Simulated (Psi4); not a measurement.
F4Zr, singlet, at a GFN2-xTB geometry (such geometries of metal compounds can be far from the true shape) (core potentials on Zr), with bond 4-1 at 1.25 times its length.

Psi4 was given this input:
```
memory 2 GB

molecule {
0 1
Zr   -0.00000000    0.00000000    0.00000000
F     1.17763810    0.86361362   -1.12373134
F     0.92988717   -1.15466949    1.09429445
F    -1.52428455   -1.18904890   -1.25223081
F    -0.88809763    1.24229499    1.03122154
}

set {
  basis def2-svp
  reference uhf
  stability_analysis follow
  scf_type pk
}

energy('scf')
print_variables()
```

### Question
What does this run give for the number of basis functions, total energy, nuclear repulsion energy?

### Answer

The number of basis functions comes out as 87 and the total energy comes out as -444.246697 Ha. The nuclear repulsion energy is 198.4620 Eh.
